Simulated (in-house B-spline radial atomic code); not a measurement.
## Ionising Hs II (Hs+) with different functionals

Computed with a B-spline radial code for spherical atoms: scalar-relativistic (spin-free X2C) Hamiltonian, Fermi nucleus of rms radius 5.96664 fm, spin-polarised at highest spin, spherical fractional occupations for the functionals, and exact exchange of hybrids averaged over the configuration. The ionisation energy is the difference of two self-consistent energies, [Rn] 5f14 6d5 7s2 → [Rn] 5f14 6d5 7s1, without Breit or QED terms; ε is the level of the shell that loses the electron (its least bound occupied spin orbital). There is no spin-orbit coupling in this Hamiltonian.

```json
{"method": "PBE0", "rung": "global hybrid", "ΔSCF (eV)": "17.40", "-ε(7s) (eV)": "14.80"}
{"method": "B3LYP", "rung": "global hybrid", "ΔSCF (eV)": "?", "-ε(7s) (eV)": "?"}
{"method": "TPSSh", "rung": "global hybrid", "ΔSCF (eV)": "17.42", "-ε(7s) (eV)": "14.22"}
{"method": "M06-2X", "rung": "global hybrid", "ΔSCF (eV)": "18.21", "-ε(7s) (eV)": "15.02"}
{"method": "BHandHLYP", "rung": "global hybrid", "ΔSCF (eV)": "17.65", "-ε(7s) (eV)": "15.74"}
{"method": "r2SCAN0", "rung": "global hybrid", "ΔSCF (eV)": "17.07", "-ε(7s) (eV)": "14.87"}
{"method": "B97-1", "rung": "global hybrid", "ΔSCF (eV)": "18.37", "-ε(7s) (eV)": "14.92"}
{"method": "HSE06", "rung": "range-separated hybrid", "ΔSCF (eV)": "17.45", "-ε(7s) (eV)": "14.53"}
{"method": "wB97X", "rung": "range-separated hybrid", "ΔSCF (eV)": "?", "-ε(7s) (eV)": "?"}
{"method": "CAM-B3LYP", "rung": "range-separated hybrid", "ΔSCF (eV)": "18.04", "-ε(7s) (eV)": "16.42"}
{"method": "LC-wPBE", "rung": "range-separated hybrid", "ΔSCF (eV)": "17.24", "-ε(7s) (eV)": "17.19"}
```

Question: What does wB97X give?

Answer: ΔSCF 18.49 eV, and -ε(7s) = 17.63 eV.

Question: What does B3LYP give?

Answer: ΔSCF 18.08 eV, and -ε(7s) = 15.07 eV.

Question: Among the functionals, which spreads more, the ΔSCF values or the orbital energies?

Answer: The orbital energies: ΔSCF values span about 1.42 eV and the orbital energies 3.41 eV.

Question: How do they compare with the NIST value?

Answer: NIST lists 18.2 eV ± 0.5 (semi-empirical, ground level to ground level). Errors run from -1.13 to +0.29 eV; M06-2X is closest (+0.01 eV), though others lie within the uncertainty of it, and part of that can be cancellation, since the calculations leave out spin-orbit coupling, Breit-QED terms, multiplet and fine-structure energies.

Timing: 11 timed runs behind this took 1 to 8.6 s of wall time each (median 1.4 s), on one thread (processor not recorded).
